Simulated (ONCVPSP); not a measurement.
Eu (Z = 63): ONCV pseudisation with PBEsol, scalar-relativistic reference atom.

ONCVPSP 4.0.1 was run on this input:

```
# ATOM AND REFERENCE CONFIGURATION
# atsym  z   nc   nv     iexc    psfile
  Eu 63.00   10    4  -116133      upf
#
#   n    l    f
    1    0    2.00
    2    0    2.00
    2    1    6.00
    3    0    2.00
    3    1    6.00
    3    2   10.00
    4    0    2.00
    4    1    6.00
    4    2   10.00
    4    3    7.00
    5    0    2.00
    5    1    6.00
    6    0    1.00
    6    1    1.00
#
# PSEUDOPOTENTIAL AND OPTIMIZATION
# lmax
    2
#
#   l,   rc,      ep,       ncon, nbas, qcut
    0    2.55    0.00    4    7    5.10
    1    2.60    0.00    4    8    6.40
    2    2.85    0.03    3    8    3.70
#
# LOCAL POTENTIAL
# lloc, lpopt,  rc(5),   dvloc0
    4    1    1.80    2.00
#
# VANDERBILT-KLEINMAN-BYLANDER PROJECTORs
# l, nproj, debl
    0    2    3.90
    1    2    2.10
    2    1    1.40
#
# MODEL CORE CHARGE
# icmod, fcfact, rcfact
    3    4.50    1.65
#
# LOG DERIVATIVE ANALYSIS
# epsh1, epsh2, depsh
   -3.00    5.00    0.02
#
# OUTPUT GRID
# rlmax, drl
    6.00    0.01
#
# TEST CONFIGURATIONS
# ncnf
    4
# nvcnf
#   n    l    f
    4
    5    0    2.00
    5    1    6.00
    6    0    2.00
    6    1    0.00
#
    4
    5    0    2.00
    5    1    6.00
    6    0    1.00
    6    1    0.00
#
    4
    5    0    2.00
    5    1    6.00
    6    0    0.00
    6    1    0.00
#
    4
    5    0    2.00
    5    1    6.00
    6    0    1.50
    6    1    0.00
#
```

Command:

```bash
oncvpsp.x < Eu.dat > Eu.out
```

Output (shortened: citation, most of the input echo, consistency checks and plot data are left out):

```
[... start of the log left out ...]
   2   1       -0.924148       -0.924147     45.01
   3   1       -0.065619       -0.026846     45.01

   3   2       -0.093923       -0.091487     31.45

 Testing for highly-localized positive-energy ghosts
       l    <radius>/rc     E Basis Diag.   E Cutoff

       2        0.914963        7.620977     31.45  WARNING - GHOST(+)

Test configuration 0

   n   l     f        eae           eps        diff
   1   0  2.0000-1776.91431951
   2   0  2.0000 -291.84290634
   2   1  6.0000 -260.05011319
   3   0  2.0000  -64.24978389
   3   1  6.0000  -54.35742975
   3   2 10.0000  -41.12892647
   4   0  2.0000  -12.78435278
   4   1  6.0000   -9.53026257
   4   2 10.0000   -4.99879105
   4   3  7.0000   -0.14979164
   5   0  2.0000   -1.69301192   -1.69300522    6.70D-06
   5   1  6.0000   -0.92414787   -0.92414798   -1.13D-07
   6   0  1.0000   -0.16036906   -0.16036778    1.28D-06
   6   1  1.0000   -0.06561984   -0.06561923    6.12D-07

    Total energies and differences
      AE_ref= -1.08402109D+04  AE_tst= -1.08402109D+04  dif=  0.00D+00
      PS_ref= -3.15611247D+01  PS_tst= -3.15611247D+01  dif= -1.85D-13
      PSP excitation error=  1.85D-13

Test configuration 1

sratom123: lschfb convergence ERROR n,l,iter=   4   3   4
```

The run stopped because the all-electron bound-state solver failed for one shell.

The run took about 2.4 s on one core of a shared server CPU.
